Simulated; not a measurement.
Nudged elastic band run: CH₆F₂SSi

Input file:

```yaml
crystal:
  periodic: [false, false, false]
  atoms:
    - { symbol: Si, position_ang: [-1.065705, 0.683461, 0.030148] }
    - { symbol: C, position_ang: [-0.558783, -0.756034, 1.064338] }
    - { symbol: F, position_ang: [-0.758751, 0.372303, -1.536703] }
    - { symbol: F, position_ang: [-2.669851, 0.877366, 0.118897] }
    - { symbol: H, position_ang: [-0.440059, 1.983622, 0.362768] }
    - { symbol: H, position_ang: [2.727879, -0.89542, -1.078797] }
    - { symbol: S, position_ang: [2.590359, 0.443576, -0.980864] }
    - { symbol: H, position_ang: [-0.823473, -0.586898, 2.119497] }
    - { symbol: H, position_ang: [0.530301, -0.896705, 0.99554] }
    - { symbol: H, position_ang: [-1.061686, -1.673931, 0.723381] }
    - { symbol: H, position_ang: [1.529768, 0.448659, -1.818306] }
basis:
  gaussian: { orbitals: def2-SVP }
hamiltonian:
  xc: pbe0
  dispersion: d4
neb:
  order_check: false
  images: 7
  f_tol: 0.03
  max_iterations: 60
  final_atoms:
    - { symbol: Si, position_ang: [-0.78665489, 1.60446969, -0.72706919] }
    - { symbol: C, position_ang: [0.40028634, -1.6505669, 0.86047485] }
    - { symbol: F, position_ang: [-1.54369393, 0.29716624, -1.29389006] }
    - { symbol: F, position_ang: [-0.98048071, 1.5366195, 0.87387435] }
    - { symbol: H, position_ang: [-1.43021907, 2.82402618, -1.25291056] }
    - { symbol: H, position_ang: [1.48975063, -1.68587262, 0.71284226] }
    - { symbol: S, position_ang: [1.25405618, 1.59713221, -1.25829298] }
    - { symbol: H, position_ang: [0.12860344, -0.75283403, 1.43222673] }
    - { symbol: H, position_ang: [0.08924568, -2.54525184, 1.4167974] }
    - { symbol: H, position_ang: [-0.11323441, -1.63511142, -0.11029376] }
    - { symbol: H, position_ang: [1.49233975, 0.41022199, -0.65386004] }
  initial_path:
    images:
      - { positions_ang: [[-1.065705, 0.683461, 0.030148], [-0.558783, -0.756034, 1.064338], [-0.758751, 0.372303, -1.536703], [-2.669851, 0.877366, 0.118897], [-0.440059, 1.983622, 0.362768], [2.727879, -0.89542, -1.078797], [2.590359, 0.443576, -0.980864], [-0.823473, -0.586898, 2.119497], [0.530301, -0.896705, 0.99554], [-1.061686, -1.673931, 0.723381], [1.529768, 0.448659, -1.818306]] }
      - { positions_ang: [[-0.93926125, 0.72981565, -0.04177176], [-0.44308238, -0.80074721, 1.01510178], [-0.79057381, 0.3643992, -1.58456327], [-2.52467427, 0.84029069, 0.15735315], [-0.41379955, 2.04254622, 0.31732348], [2.28354266, -0.76029445, -0.77176715], [2.41605894, 0.53004962, -0.9505299], [-0.7132669, -0.57695151, 2.0492261], [0.57082414, -1.0902228, 1.01289967], [-1.02385313, -1.63149667, 0.64955731], [1.57808455, 0.35261026, -1.8529304]] }
      - { positions_ang: [[-0.81281749, 0.77617031, -0.11369153], [-0.32738177, -0.84546041, 0.96586556], [-0.82239662, 0.35649541, -1.63242355], [-2.37949753, 0.80321538, 0.1958093], [-0.38754011, 2.10147043, 0.27187895], [1.83920633, -0.6251689, -0.46473731], [2.24175888, 0.61652323, -0.92019579], [-0.60306081, -0.56700503, 1.97895521], [0.61134728, -1.28374061, 1.03025933], [-0.98602026, -1.58906233, 0.57573362], [1.62640111, 0.25656153, -1.8875548]] }
      - { positions_ang: [[-0.68637374, 0.82252496, -0.18561129], [-0.21168115, -0.89017362, 0.91662934], [-0.85421944, 0.34859161, -1.68028382], [-2.2343208, 0.76614007, 0.23426546], [-0.36128066, 2.16039465, 0.22643443], [1.39486999, -0.49004336, -0.15770746], [2.06745881, 0.70299685, -0.88986169], [-0.49285471, -0.55705854, 1.90868431], [0.65187042, -1.47725841, 1.047619], [-0.94818739, -1.546628, 0.50190992], [1.67471766, 0.16051279, -1.9221792]] }
      - { positions_ang: [[-0.55992999, 0.86887961, -0.25753105], [-0.09598054, -0.93488682, 0.86739312], [-0.88604225, 0.34068781, -1.72814409], [-2.08914407, 0.72906476, 0.27272161], [-0.33502122, 2.21931887, 0.1809899], [0.95053366, -0.35491781, 0.14932239], [1.89315875, 0.78947046, -0.85952759], [-0.38264861, -0.54711206, 1.83841341], [0.69239356, -1.67077622, 1.06497867], [-0.91035452, -1.50419367, 0.42808623], [1.72303422, 0.06446405, -1.9568036]] }
      - { positions_ang: [[-0.61661121, 1.05277713, -0.37491559], [0.02808618, -1.11380684, 0.86566355], [-1.05045517, 0.32980742, -1.61958058], [-1.81197823, 0.93095345, 0.4230098], [-0.60882068, 2.3704957, -0.17748521], [1.0853379, -0.68765651, 0.29020236], [1.73338311, 0.9913859, -0.95921894], [-0.2548356, -0.59854255, 1.73686674], [0.54160659, -1.88939512, 1.15293335], [-0.71107449, -1.53692311, 0.29349123], [1.6653606, 0.15090353, -1.63106771]] }
      - { positions_ang: [[-0.67329244, 1.23667465, -0.49230012], [0.1521529, -1.29272686, 0.86393399], [-1.21486809, 0.31892703, -1.51101707], [-1.53481239, 1.13284213, 0.57329798], [-0.88262015, 2.52167252, -0.53596033], [1.22014214, -1.02039522, 0.43108233], [1.57360747, 1.19330134, -1.05891029], [-0.12702259, -0.64997304, 1.63532007], [0.39081962, -2.10801403, 1.24088803], [-0.51179446, -1.56965255, 0.15889623], [1.60768698, 0.23734302, -1.30533182]] }
      - { positions_ang: [[-0.72997366, 1.42057217, -0.60968466], [0.27621962, -1.47164688, 0.86220442], [-1.37928101, 0.30804663, -1.40245357], [-1.25764655, 1.33473082, 0.72358617], [-1.15641961, 2.67284935, -0.89443544], [1.35494639, -1.35313392, 0.57196229], [1.41383182, 1.39521677, -1.15860163], [0.00079043, -0.70140354, 1.5337734], [0.24003265, -2.32663293, 1.32884271], [-0.31251444, -1.60238199, 0.02430123], [1.55001336, 0.3237825, -0.97959593]] }
      - { positions_ang: [[-0.78665489, 1.60446969, -0.72706919], [0.40028634, -1.6505669, 0.86047485], [-1.54369393, 0.29716624, -1.29389006], [-0.98048071, 1.5366195, 0.87387435], [-1.43021907, 2.82402618, -1.25291056], [1.48975063, -1.68587262, 0.71284226], [1.25405618, 1.59713221, -1.25829298], [0.12860344, -0.75283403, 1.43222673], [0.08924568, -2.54525184, 1.4167974], [-0.11323441, -1.63511142, -0.11029376], [1.49233975, 0.41022199, -0.65386004]] }
```

Launched with:

```bash
$ dft run input.yaml --threads 2 --pin off --max-ram 3072MiB --backend cpu --events-out ev --progress --plain --runs-dir out
```

Output, in part (warnings, iteration lines, the closing report on the highest movable image, with atoms numbered from 0):

```
NEB end point (image 0): max|allowed force component| = 2.422e-2 eV/Å (the criterion of neb.relax_end_points is 1.000e-2)
NEB end point (image 8): max|allowed force component| = 2.126e-2 eV/Å (the criterion of neb.relax_end_points is 1.000e-2)
NEB iter   1: max|band force component| = 2.598e1 eV/Å  barrier→ = 7.9595 eV  barrier← = 8.4372 eV  Δτ_max = 0.2000 Å  (233 SCF iters)
NEB iter   2: max|band force component| = 6.770e0 eV/Å  barrier→ = 2.4131 eV  barrier← = 2.8908 eV  Δτ_max = 0.2000 Å  (212 SCF iters)
NEB iter   3: max|band force component| = 3.147e0 eV/Å  barrier→ = 2.0866 eV  barrier← = 2.5643 eV  Δτ_max = 0.2000 Å  (207 SCF iters)
NEB iter   4: max|band force component| = 2.091e0 eV/Å  barrier→ = 1.7529 eV  barrier← = 2.2306 eV  Δτ_max = 0.1972 Å  (195 SCF iters)
NEB iter   5: max|band force component| = 9.204e-1 eV/Å  barrier→ = 1.6858 eV  barrier← = 2.1635 eV  Δτ_max = 0.1937 Å  (197 SCF iters)
NEB iter   6: max|band force component| = 1.296e0 eV/Å  barrier→ = 1.5227 eV  barrier← = 2.0004 eV  CI = image 3  Δτ_max = 0.2000 Å  (197 SCF iters)
NEB iter   7: max|band force component| = 1.143e0 eV/Å  barrier→ = 1.8785 eV  barrier← = 2.3562 eV  CI = image 3  Δτ_max = 0.2000 Å  (197 SCF iters)
NEB iter   8: max|band force component| = 9.463e-1 eV/Å  barrier→ = 2.2710 eV  barrier← = 2.7488 eV  CI = image 3  Δτ_max = 0.0994 Å  (197 SCF iters)
NEB iter   9: max|band force component| = 6.840e-1 eV/Å  barrier→ = 2.2473 eV  barrier← = 2.7250 eV  CI = image 3  Δτ_max = 0.1991 Å  (196 SCF iters)
NEB iter  10: max|band force component| = 6.420e-1 eV/Å  barrier→ = 2.1731 eV  barrier← = 2.6508 eV  CI = image 3  Δτ_max = 0.1457 Å  (195 SCF iters)
NEB iter  11: max|band force component| = 3.910e-1 eV/Å  barrier→ = 2.1763 eV  barrier← = 2.6540 eV  CI = image 3  Δτ_max = 0.1488 Å  (196 SCF iters)
NEB iter  12: max|band force component| = 4.349e-1 eV/Å  barrier→ = 2.1446 eV  barrier← = 2.6223 eV  CI = image 3  Δτ_max = 0.0762 Å  (193 SCF iters)
NEB iter  13: max|band force component| = 1.756e-1 eV/Å  barrier→ = 2.1331 eV  barrier← = 2.6108 eV  CI = image 3  Δτ_max = 0.0433 Å  (194 SCF iters)
NEB iter  14: max|band force component| = 1.061e-1 eV/Å  barrier→ = 2.1303 eV  barrier← = 2.6080 eV  CI = image 3  Δτ_max = 0.0445 Å  (192 SCF iters)
NEB iter  15: max|band force component| = 7.755e-2 eV/Å  barrier→ = 2.1293 eV  barrier← = 2.6070 eV  CI = image 3  Δτ_max = 0.0452 Å  (184 SCF iters)
NEB iter  16: max|band force component| = 5.846e-2 eV/Å  barrier→ = 2.1282 eV  barrier← = 2.6059 eV  CI = image 3  Δτ_max = 0.0241 Å  (180 SCF iters)
NEB iter  17: max|band force component| = 5.568e-2 eV/Å  barrier→ = 2.1276 eV  barrier← = 2.6053 eV  CI = image 3  Δτ_max = 0.0121 Å  (166 SCF iters)
NEB iter  18: max|band force component| = 6.596e-2 eV/Å  barrier→ = 2.1275 eV  barrier← = 2.6053 eV  CI = image 3  Δτ_max = 0.0121 Å  (155 SCF iters)
NEB iter  19: max|band force component| = 2.265e-2 eV/Å  barrier→ = 2.1272 eV  barrier← = 2.6049 eV  CI = image 3  Δτ_max = 0.0000 Å  (347 SCF iters)
Total energy: -25258.60655648 eV, -928.2366700521 hartree
Atom 0 at    -0.530218     0.818734    -0.286249 Å, force     0.012607    -0.000830    -0.030453 eV/Å
Atom 1 at    -0.089119    -0.880726     0.857390 Å, force     0.020224    -0.011202     0.009457 eV/Å
Atom 2 at    -0.916529     0.424162    -1.810889 Å, force    -0.000490    -0.003898    -0.002799 eV/Å
Atom 3 at    -2.059078     0.680260     0.297122 Å, force    -0.001416     0.002861     0.011478 eV/Å
Atom 4 at    -0.209686     2.116144     0.342873 Å, force     0.003466     0.003469    -0.004685 eV/Å
Atom 5 at     0.828344    -0.241407     0.178913 Å, force    -0.022177    -0.015425     0.009263 eV/Å
Atom 6 at     1.791647     0.782853    -0.929284 Å, force    -0.001711     0.006227     0.009255 eV/Å
Atom 7 at    -0.444442    -0.504924     1.825113 Å, force     0.001333    -0.000682    -0.000088 eV/Å
Atom 8 at     0.789059    -1.524116     1.046808 Å, force    -0.002165     0.003298    -0.004988 eV/Å
Atom 9 at    -0.848087    -1.502864     0.362676 Å, force    -0.000016     0.007899    -0.003855 eV/Å
Atom 10 at     1.688108    -0.168117    -1.884575 Å, force    -0.009655     0.008283     0.007416 eV/Å
Dipole moment:     0.185663    -0.472638     0.371048 e Å
```

It converged. Neighbouring images differ by up to 1.7 eV, so the band resolves the path poorly. A vibrational analysis at the climbing image gives one clearly imaginary mode, 870i cm⁻¹: a first-order saddle point. The orbitals stay closed-shell, which can raise the energy where a bond breaks towards radicals; this wasn't checked here.

Final band (atoms are numbered from 1 in the order of the input):

| image | path coordinate (Å) | energy (kcal/mol) | Si1–C2 (Å) | H6–S7 (Å) | Si1–S7 (Å) |
| --- | --- | --- | --- | --- | --- |
| 0 | 0.00 | 0.0 | 1.84 | 1.35 | 3.80 |
| 1 | 1.14 | 1.5 | 1.85 | 1.35 | 3.55 |
| 2 | 2.28 | 9.8 | 1.87 | 1.35 | 3.14 |
| 3 | 3.42 | 49.1 | 2.10 | 1.79 | 2.41 |
| 4 | 4.69 | 15.4 | 2.94 | 2.29 | 2.16 |
| 5 | 5.96 | -7.0 | 3.68 | 2.63 | 2.12 |
| 6 | 7.23 | -10.0 | 4.05 | 3.19 | 2.11 |
| 7 | 8.49 | -10.6 | 3.82 | 3.47 | 2.11 |
| 8 | 9.76 | -11.0 | 3.81 | 3.84 | 2.11 |

The run took 4.7 min on 2 threads of Intel(R) Xeon(R) Platinum 8488C (Sapphire Rapids), with other jobs on the host, peak memory 0.26 GiB.
